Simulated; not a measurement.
Reaction (formal exchange of groups at the Al–N bond): `[NH2][Al]1[CH2][O]1` + SiH₄ → `[SiH3][Al]1[CH2][O]1` + NH₃

Calculated with an electronic-structure code (gas phase, PBE0-D4/def2-TZVP geometries, no zero-point term in ΔE). CCSD(T)/CBS adds triple-zeta CCSD(T) − MP2 to the extrapolated MP2 energy (def2 sets, frozen cores). This one scheme is used for every species. Functionals use def2-TZVPP. B3LYP here is the variant with VWN-RPA as its local correlation; programs differ in this. Each species was taken in one conformer, which may not be the lowest.

`[NH2][Al]1[CH2][O]1`:

Z-matrix (Å, degrees):
```
C
Al 1 1.875
O 1 1.494 2 59.5
H 1 1.091 2 123.8 3 -97.9
H 1 1.091 2 123.8 3 98.0
N 2 1.751 1 170.1 3 179.9
H 6 1.007 2 124.6 1 -180.0
H 6 1.006 2 124.7 1 0.0
```

SiH₄:

Z-matrix (Å, degrees):
```
Si
H 1 1.485
H 1 1.485 2 109.5
H 1 1.485 2 109.5 3 -120.0
H 1 1.485 2 109.5 3 120.0
```

`[SiH3][Al]1[CH2][O]1`:

```xyz
9

Si   -1.306   -1.491   -0.632
Al    0.227    0.253    0.097
C     1.488    1.611    0.475
O     0.585    1.118    1.533
H    -2.173   -0.961   -1.717
H    -0.526   -2.639   -1.168
H    -2.159   -1.962    0.490
H     1.325    2.662    0.235
H     2.538    1.409    0.687
```

NH₃:

Cartesian coordinates in Å:
```
N -0.041 0.152 0.234
H -0.872 0.122 -0.344
H 0.704 0.533 -0.337
H 0.209 -0.806 0.446
```

CCSD(T)/CBS gives +64.9 kJ/mol.

(1) Another level gave +66.0 kJ/mol. Which?
A. B3LYP-D4/def2-TZVPP
B. HF/def2-TZVPP
C. CAM-B3LYP/def2-TZVPP
D. B97M-V/def2-TZVPP

Largest T1 diagnostic among the species: 0.017.

Answers

(1) A. B3LYP-D4 66.0, CAM-B3LYP 74.3, B97M-V 60.2, HF/def2-TZVPP 82.0 kJ/mol.

Leaving LDA and LC-ωPBE aside and taking each functional with its dispersion term where it has one, the values, not all of them listed here, spread over 29.4 kJ/mol, from PBE-D4 to CAM-B3LYP-D4. LDA lies +5.2 kJ/mol from PBE without D4. In def2-TZVPP, CCSD(T) changes the Hartree–Fock value by −16.7 kJ/mol (the triples alone add −3.2 kJ/mol) and MP2 changes it by −7.2 kJ/mol.

CCSD(T)/CBS has its own doubt, a few kJ/mol and more with outer-core shells, so smaller differences from it don't rank the levels.

Wall-clock times of runs on species here (4 to 9 atoms): PBE0-D4/def2-TZVPP single point (4 runs), 0.45 to 3.4 s each; CAM-B3LYP-D4/def2-TZVPP single point (4 runs), 0.56 to 4 s each; B3LYP-D4/def2-TZVPP single point (4 runs), 0.65 to 5.5 s each; B97M-V/def2-TZVPP single point (4 runs), 1.2 to 11 s each; PBE0-D4/def2-TZVP relaxation (4 runs), 2 s to 1.8 min each; PBE0-D4/def2-TZVP vibrational analysis (4 runs), 7.5 s to 2.3 min each. They ran on 2 threads of AMD EPYC 7R13 or Arm Neoverse V1 (where recorded). Some hosts were shared with other jobs. The program was a development build.
